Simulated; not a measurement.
Spin states of [Ta(O)F2]+ ([O]=[Ta+]([F])[F]). Each multiplicity (1, 3) was relaxed separately from this start (or a copy with other small noise):

```xyz
4

Ta     0.2530     0.5207     0.1812
O      1.4655    -0.6422    -0.3762
F     -0.7755    -0.4904     1.4350
F     -0.9430     0.6119    -1.2399
```

Charge 1. Energies are electronic, without zero-point terms. Only these multiplicities were tried. The multiplicity alone is fixed; the spatial state is the one that the search reached.

**Question.** Give the order of the spin states from B3LYP (VWN5)/def2-TZVP with def2 ECPs (unrestricted).

**Answer.** Singlet < triplet. The singlet lies lowest; the triplet follows 55.3 kcal/mol above it.

```tsv
state	ΔE (kcal/mol)	<S²>	point group	bonding	Hessian
singlet	0.0	0.00	Cs	same bonds, pyramidal, angles summing to 318°	minimum
triplet	55.3	2.00	C2v	same bonds, trigonal planar	minimum
```

- singlet: distances Ta1–O2 1.686 Å, Ta1–F3 1.828 Å, Ta1–F4 1.828 Å; angles at Ta1 105, 105, 109°.
- triplet: distances Ta1–O2 1.894 Å, Ta1–F3 1.818 Å, Ta1–F4 1.818 Å; angles at Ta1 118, 118, 125°.

Spin–orbit coupling is left out, which matters for heavy atoms.
